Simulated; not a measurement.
Gas-phase electronic energies from the program, PBE0-D4/def2-TZVP geometries. CCSD(T)/CBS adds triple-zeta CCSD(T) − MP2 to the extrapolated MP2 energy (def2 sets, frozen cores). This one scheme is used for every species. Functionals use def2-TZVPP. B3LYP here is the variant with VWN-RPA as its local correlation; programs differ in this. Elements past krypton have def2 core potentials. For Sn outer-core shells are correlated without core-valence functions, which leaves a few kJ/mol of doubt a bond. One conformer a species, not always the lowest.

Reaction (substitution at a C–C bond): `N=CCCl` + `[SH][SnH3]` → `N=C[S][SnH3]` + `CCl`

`N=CCCl`:

Z-matrix (Å, degrees):
```
C
C 1 1.501
Cl 1 1.769 2 113.6
H 1 1.092 2 109.8 3 -120.8
H 1 1.092 2 109.8 3 120.8
N 2 1.256 1 128.8 3 -0.0
H 2 1.096 1 112.8 3 -180.0
H 6 1.024 2 110.2 1 0.0
```

`[SH][SnH3]`:

Z-matrix (Å, degrees):
```
Sn
S 1 2.406
H 1 1.706 2 109.4
H 1 1.701 2 104.7 3 119.6
H 1 1.706 2 109.5 3 -120.9
H 2 1.343 1 93.9 3 59.9
```

`N=C[S][SnH3]`:

```xyz
9

N     2.069    1.756   -0.059
C     1.146    0.908   -0.161
S    -0.070    0.561    1.083
Sn   -1.367   -1.177    0.018
H     2.057    2.245    0.837
H     1.061    0.324   -1.079
H    -2.980   -0.645   -0.086
H    -1.253   -2.586    0.966
H    -0.663   -1.385   -1.519
```

`CCl`:

Z-matrix (Å, degrees):
```
C
Cl 1 1.773
H 1 1.088 2 108.6
H 1 1.087 2 108.7 3 -120.0
H 1 1.088 2 108.7 3 120.0
```

| level | ΔE (kcal/mol) |
| --- | --- |
| PBE-D4 | -1.9 |
| PBE0-D4 | 0.1 |
| B3LYP-D4 | -0.6 |
| B2PLYP | 0.1 |
| PBE0 | 0.3 |
| HF/def2-TZVPP | 3.6 |
| CCSD(T)/def2-TZVPP | 1.5 |
| MP2/def2-QZVPP | 0.2 |

(1) What does CCSD(T)/CBS give? (An estimate is asked.)

Largest T1 diagnostic among the species: 0.015.

Results:

(1) The calculation gave: +0.9 kcal/mol. The listed levels differ from it by -2.8, -0.8, -1.5, -0.8, -0.6, 2.7, 0.6, -0.7 kcal/mol.

In def2-TZVPP, CCSD(T) changes the Hartree–Fock value by −2.0 kcal/mol (the triples alone add −0.9 kcal/mol) and MP2 changes it by −3.0 kcal/mol. From PBE to PBE0 (25 % exact exchange), in def2-TZVPP and without D4, ΔE moves by +2.0 kcal/mol.

CCSD(T)/CBS has its own doubt, a few kJ/mol and more with outer-core shells, so smaller differences from it don't rank the levels.

Wall times of runs on species here (5 to 9 atoms): PBE-D4/def2-TZVPP single point (4 runs), 0.9 to 2.5 s each on 2 to 4 threads; PBE0-D4/def2-TZVPP single point (4 runs), 1 to 2.6 s each on 2 to 4 threads; MP2/def2-QZVPP single point (3 runs), 4.4 to 17 s each on 2 to 4 threads; PBE0-D4/def2-TZVP relaxation (4 runs), 5.5 to 53 s each on 2 to 4 threads; CCSD(T)/def2-QZVPP single point, 28 s on 2 threads; CCSD(T)/def2-TZVPP single point (4 runs), 3 to 90 s each on 2 to 4 threads. They ran on Arm Neoverse V1 or Arm Neoverse V2 (where recorded). Some hosts were shared, so the times are rough. The program was a development build.
